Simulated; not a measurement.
Results of a calculation; reference values are marked as such.
Species: Es VIII. Configuration: [Rn] 5f6. Level of theory: Dirac Kohn-Sham, BLYP, spin-unpolarised, spherical densities, finite nucleus; open shells fill j = l - 1/2 first; Fermi nuclear charge, rms radius 5.85 fm (estimated from 0.836 A^(1/3) + 0.57 fm) (a radial shooting solver on a logarithmic mesh with Libxc functionals).

Unscreened Slater integrals over Kohn-Sham orbitals (cm^-1). Large and small components are both included. Empty in this configuration: 5f7/2.

\begin{tabular}{lr}
integral & value \\ \hline
F0(5f5/2,5f5/2) & 206660 \\
F2(5f5/2,5f5/2) & 105460 \\
F4(5f5/2,5f5/2) & 69986 \\
F0(5f5/2,6p3/2) & 155070 \\
F2(5f5/2,6p3/2) & 65670 \\
G2(5f5/2,6p3/2) & 34394 \\
G4(5f5/2,6p3/2) & 27198 \\
F0(5f5/2,6p1/2) & 170480 \\
G2(5f5/2,6p1/2) & 51184 \\
F0(5f5/2,6s1/2) & 179320 \\
G3(5f5/2,6s1/2) & 51252 \\
F0(5f5/2,5f7/2) & 204760 \\
F2(5f5/2,5f7/2) & 104490 \\
F4(5f5/2,5f7/2) & 69324 \\
G2(5f5/2,5f7/2) & 104310 \\
G4(5f5/2,5f7/2) & 69224 \\
G6(5f5/2,5f7/2) & 51253 \\
F0(6p3/2,6p3/2) & 134510 \\
F2(6p3/2,6p3/2) & 74354 \\
F0(6p3/2,6p1/2) & 142360 \\
G2(6p3/2,6p1/2) & 72551 \\
F0(6p3/2,6s1/2) & 146370 \\
G1(6p3/2,6s1/2) & 86624 \\
F0(6p3/2,5f7/2) & 154410 \\
F2(6p3/2,5f7/2) & 66336 \\
G2(6p3/2,5f7/2) & 35893 \\
G4(6p3/2,5f7/2) & 28187 \\
F0(6p1/2,6p1/2) & 152720 \\
F0(6p1/2,6s1/2) & 158160 \\
G1(6p1/2,6s1/2) & 109940 \\
F0(6p1/2,5f7/2) & 169570 \\
G4(6p1/2,5f7/2) & 39709 \\
F0(6s1/2,6s1/2) & 164450 \\
F0(6s1/2,5f7/2) & 178250 \\
G3(6s1/2,5f7/2) & 52498 \\
F0(5f7/2,5f7/2) & 202920 \\
F2(5f7/2,5f7/2) & 103600 \\
F4(5f7/2,5f7/2) & 68738 \\
F6(5f7/2,5f7/2) & 50888 \\
\end{tabular}

Timing: the run behind this needed 0.18 s on one thread (processor not recorded).
